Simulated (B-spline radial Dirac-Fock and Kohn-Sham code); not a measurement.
# X-ray lines that fill the K vacancy in Cm⁺

System: curium as Cm⁺, 1s2 2s2 2p6 3s2 3p6 3d10 4s2 4p6 4d10 4f14 5s2 5p6 5d10 5f7 6s2 6p6 7s1 7p1 (not the ground configuration).

The computed values come from an atomic code on a B-spline grid: one-electron (LDA, Dirac) transition rates at Dirac-Fock energies.

```
        line  multipole  energy (eV)  width (meV)  share (%)
        K-L1         M1     103697.6          171      0.159
  Kα2 (K-L2)         E1     104577.4        32500       30.1
  Kα1 (K-L3)         E1     109259.7        51000       47.3
        K-M1         M1     121884.1         55.1     0.0512
  Kβ3 (K-M2)         E1     122282.7         5840       5.42
  Kβ1 (K-M3)         E1     123382.7        11600       10.8
Kβ5'' (K-M4)         E2     124002.5          227      0.211
 Kβ5' (K-M5)         E2     124217.5          253      0.235
        K-N1         M1     126538.0         16.4     0.0152
Kβ2'' (K-N2)         E1     126720.6         1480       1.37
 Kβ2' (K-N3)         E1     127016.0         3080       2.86
        K-N4         E2     127305.2         69.0     0.0640
        K-N5         E2     127358.7         77.1     0.0716
        K-O2         E1     127915.1          373      0.346
        K-O3         E1     127987.5          772      0.717
        K-O4         E2     128100.2         15.3     0.0142
        K-O5         E2     128111.1         17.0     0.0158
        K-P2         E1     128199.1         67.4     0.0626
        K-P3         E1     128211.7          128      0.119
```

The listed lines hold 100.0 % of the radiative rate. The radiative width is 108 eV in the length form and 110 eV in the velocity form; the two differ because the transition energies are not eigenvalue differences of the potential that gave the orbitals. Kα2/Kα1 is 0.637 and Kβ/Kα is 0.289.
